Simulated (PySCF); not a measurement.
Geometries of 2 isomers of C8H6O2, from PySCF, PBE0-D3(BJ)/def2-SVP geometry optimisation, gas phase. One conformer each, no zero-point energy, no frequencies.

Problem. Which is lower in electronic energy at this level?
A.
```xyz
16
angstrom
O      3.524    0.556   -0.875
C      2.850   -0.147   -0.167
C      1.371   -0.072   -0.081
C      0.678    0.862   -0.861
C     -0.706    0.932   -0.781
C     -1.402    0.072    0.078
C     -2.881    0.146    0.164
O     -3.555   -0.556    0.873
C     -0.709   -0.862    0.858
C      0.675   -0.933    0.778
H      3.315   -0.925    0.490
H      1.253    1.517   -1.520
H     -1.261    1.656   -1.384
H     -3.347    0.924   -0.493
H     -1.284   -1.517    1.517
H      1.230   -1.657    1.381
```
B.
```xyz
16
angstrom
C      2.641   -0.228   -0.271
C      2.274   -0.072    1.033
O      0.932    0.023    1.134
C      0.412   -0.071   -0.113
C     -1.024    0.007   -0.243
C     -1.795   -0.073   -1.453
C     -3.096    0.049   -1.076
O     -3.190    0.198    0.260
C     -1.941    0.173    0.762
C      1.427   -0.227   -1.022
H      3.655   -0.331   -0.651
H      2.831   -0.012    1.964
H     -1.420   -0.206   -2.465
H     -4.033    0.050   -1.628
H     -1.840    0.282    1.838
H      1.315   -0.330   -2.098
```

Solution. A. That is terephthalaldehyde (`O=Cc1ccc(C=O)cc1`), 16.9 kcal/mol below the other.

| SMILES | atoms numbered as above | E (Eh) | relative (kcal/mol) | relative (kJ/mol) | dipole (D) |
| --- | --- | --- | --- | --- | --- |
| O=Cc1ccc(C=O)cc1 | [O:1]=[CH:2][c:3]1[cH:4][cH:5][c:6]([CH:7]=[O:8])[cH:9][cH:10]1 | -458.05477 | 0.0 | 0.0 | 0.00 |
| c1coc(-c2ccoc2)c1 | [cH:1]1[cH:2][o:3][c:4](-[c:5]2[cH:6][cH:7][o:8][cH:9]2)[cH:10]1 | -458.02778 | 16.9 | 70.9 | 0.88 |

As drawn, the lower has a C=O bond, which the higher lacks.

Time and hardware: of two timed runs behind this (PBE0-D3(BJ)/def2-SVP geometry optimisation; inputs of 16 atoms), the shorter needed 74 s of wall time and the longer 2 min, on one thread (processor not recorded).
